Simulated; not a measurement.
Reactions of C3H7B, SMILES `CC1BC1`.

Computed with an electronic-structure code on PBE0-D4/def2-TZVP structures; ΔE is electronic, products minus reactants. CBS: MP2 limit from def2 TZ/QZ plus the TZ coupled-cluster correction, frozen cores. This one scheme is used for every species, atoms too. DFT in def2-TZVPP. Open shells (•) are unrestricted, without spin–orbit coupling. Spin–orbit coupling would lower the free atoms: a little for B, C. def2 core potentials past Kr. For I outer-core shells are correlated without core-valence functions, so the limit isn't a true one: a few kJ/mol of doubt a bond, and 10 to 20 or more in all where bonds break to atoms. One conformer a species, not always the lowest.

```
                       reaction  B2PLYP (kJ/mol)  CCSD(T)/CBS(def2) (kJ/mol)
            `CC1BC1` → `CB1CC1`              -57                         -55
 `CC1BC1` + HI → `IC1BC1` + CH₄              -13                         -17
            `CC1BC1` → `BC1CC1`              -38                         -38
`CC1BC1` + H₂O → `OC1BC1` + CH₄               45                          54
    `CC1BC1` → B• + 3 C• + 7 H•             4244                        4259
```

Largest T1 diagnostic: 0.014, for B•.

Wall-clock times of runs on species here (2 to 11 atoms): PBE0-D4/def2-TZVPP single point (8 runs), 0.2 to 5 s each; PBE0-D4/def2-TZVP vibrational analysis (8 runs), 0.8 s to 4 min each. They ran on 2 threads of various AMD EPYC and Arm Neoverse processors (where recorded). Some hosts were shared, and the program was a development build.
